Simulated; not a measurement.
Values are calculated unless marked as measured or tabulated.
Sg V, 102 electrons, occupied as [Rn] 5f14 6d2.

Level of theory: Dirac Kohn-Sham, BLYP, spin-unpolarised, spherical densities, finite nucleus; open shells fill j = l - 1/2 first; Fermi nuclear charge, rms radius 5.97 fm (estimated from 0.836 A^(1/3) + 0.57 fm) (a radial shooting solver on a logarithmic mesh with Libxc functionals).

Energy parts (eV):
total: -1108704.14
kinetic: 1495486.78
electron-nucleus: -2985826.07
Hartree: 398757.97
exchange-correlation: -17122.82

Orbitals (lengths in bohr, moments of r in powers of bohr):
orbital,occ.,eigenvalue (eV),<r>
1s1/2,2,-165168.4,0.01088
2s1/2,2,-32714.50,0.04470
2p1/2,2,-31785.01,0.03522
2p3/2,4,-23812.57,0.04757
3s1/2,2,-8648.876,0.1176
3p1/2,2,-8203.841,0.1092
3p3/2,4,-6300.809,0.1313
3d3/2,4,-5602.584,0.1122
3d5/2,6,-5255.644,0.1184
4s1/2,2,-2413.589,0.2528
4p1/2,2,-2200.601,0.2488
4p3/2,4,-1670.732,0.2898
4d3/2,4,-1337.058,0.2820
4d5/2,6,-1246.747,0.2934
4f5/2,6,-807.3897,0.2738
4f7/2,8,-781.4750,0.2791
5s1/2,2,-614.9822,0.5065
5p1/2,2,-523.1965,0.5179
5p3/2,4,-378.5969,0.6017
5d3/2,4,-244.6189,0.6468
5d5/2,6,-223.6106,0.6739
6s1/2,2,-129.7233,1.081
6p1/2,2,-99.8293,1.174
6p3/2,4,-74.1383,1.414
5f5/2,6,-71.1919,0.8489
5f7/2,8,-67.4700,0.8718
6d3/2,2,-41.0497,1.853
6d5/2,0,-38.9713,1.943

The highest occupied level is 6d3/2 at -41.050 eV. The electron density at the nucleus is 2.053e+07 e/bohr^3. The density falls to 0.001 e/bohr^3 at r = 3.35 bohr. For comparison, the ionisation energy in NIST's Atomic Spectra Database is 47.2 eV (semi-empirical). In exact Kohn-Sham theory the highest level is minus the ionisation energy, but local and semilocal functionals leave it too shallow, through self-interaction and a potential that decays too fast; potentials with the right tail come closer.

Beside tabulated values, note that spin-unpolarised runs miss the spin-polarisation part of the exchange energy of open shells.

Run time: the run behind this took 0.27 s (wall time) on one thread (processor not recorded).
